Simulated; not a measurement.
Results of a calculation; reference values are marked as such.
Question: All-electron atom: the protactinium ion Pa61+ in [Ar] 3d10 4s2 (the NIST ground configuration). Level of theory: Dirac Kohn-Sham, LB94 model potential, spin-unpolarised, spherical densities, finite nucleus; Fermi nuclear charge, rms radius 5.6995 fm (a radial shooting solver on a logarithmic mesh with Libxc functionals). Some entries of the table are withheld. Estimate them.

| orbital | occ. | eigenvalue (eV) | r(max) (bohr) | <r^2> (bohr^2) |
|---|---|---|---|---|
| 1s1/2 | 2 | -116774.4 | 0.008283 | 0.0002695 |
| 2s1/2 | 2 | -24756.89 | (1) | 0.003956 |
| 2p1/2 | 2 | (2) | 0.03519 | 0.002723 |
| 2p3/2 | 4 | (3) | 0.04400 | 0.003876 |
| 3s1/2 | 2 | (4) | 0.1379 | 0.02481 |
| 3p1/2 | 2 | -8507.289 | (5) | 0.02217 |
| 3p3/2 | 4 | -7630.098 | (6) | 0.02769 |
| 3d3/2 | 4 | (7) | 0.1106 | 0.02059 |
| 3d5/2 | 6 | (8) | 0.1151 | 0.02205 |
| 4s1/2 | 2 | -4405.138 | 0.2881 | 0.09418 |

Answer: 
(1) 2s1/2 r(max) (bohr): 0.04927
(2) 2p1/2 eigenvalue (eV): -24054.29
(3) 2p3/2 eigenvalue (eV): -20383.77
(4) 3s1/2 eigenvalue (eV): -8824.488
(5) 3p1/2 r(max) (bohr): 0.1274
(6) 3p3/2 r(max) (bohr): 0.1444
(7) 3d3/2 eigenvalue (eV): -7131.089
(8) 3d5/2 eigenvalue (eV): -6948.190

Run time: the run behind this took 0.08 s of wall time on one thread (processor not recorded).
